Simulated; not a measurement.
`C[SiH2]SS` + `CC(C)C(N)=O` → `CC(C)(C)C(N)=O` + `[SiH3]SS`  (formal exchange of groups at a C–Si bond)

Gas-phase electronic energies from the program, PBE0-D4/def2-TZVP geometries. CCSD(T)/CBS is the MP2 limit (def2-TZVPP, def2-QZVPP) plus CCSD(T) − MP2 in def2-TZVPP, frozen cores. Functionals use def2-TZVPP. Each species was taken in one conformer, which may not be the lowest.

```
        level  ΔE (kJ/mol)
    revPBE-D4         48.0
     BHLYP-D4         51.1
      ωB97X-V         46.7
       B2PLYP         51.7
     PBE-QIDH         49.0
        BHLYP         53.5
 MP2/def2-SVP         31.7
HF/def2-TZVPP         53.1
```

Q: What does CCSD(T)/CBS give? (Estimate.)

A: the program gave: +46.0 kJ/mol. The listed levels differ from it by 2.0, 5.1, 0.7, 5.7, 3.0, 7.5, -14.3, 7.1 kJ/mol.

Largest T1 diagnostic among the species: 0.013.

At CCSD(T), def2-SVP lies −16.6 kJ/mol from the extrapolated value and def2-TZVPP −2.6 kJ/mol. The D4 term adds −4.8 kJ/mol with B3LYP and −2.6 kJ/mol with PBE0; it sums over pairs of atoms, weighted by their polarisabilities, and B3LYP, whose exchange is more repulsive, gets the larger term. In def2-TZVPP, CCSD(T) changes the Hartree–Fock value by −9.7 kJ/mol (the triples alone add −1.5 kJ/mol) and MP2 changes it by −9.1 kJ/mol.

B3LYP here is the variant with VWN-RPA as its local correlation; programs differ in this.

CCSD(T)/CBS has its own doubt, a few kJ/mol and more with outer-core shells, so smaller differences from it don't rank the levels.

Wall-clock times of runs on species here (7 to 18 atoms): revPBE-D4/def2-TZVPP single point (4 runs), 1.9 to 6.5 s each on 2 threads, plus one NVIDIA H100 GPU for 2 of the runs; PBE0-D4/def2-TZVP vibrational analysis (3 runs), 71 s to 3.6 min each on 2 threads, plus one NVIDIA H100 GPU for one of the runs. They ran on AMD EPYC 7R13 or Arm Neoverse V1. The hosts and some GPUs were shared, so the times are rough. The program was a development build.
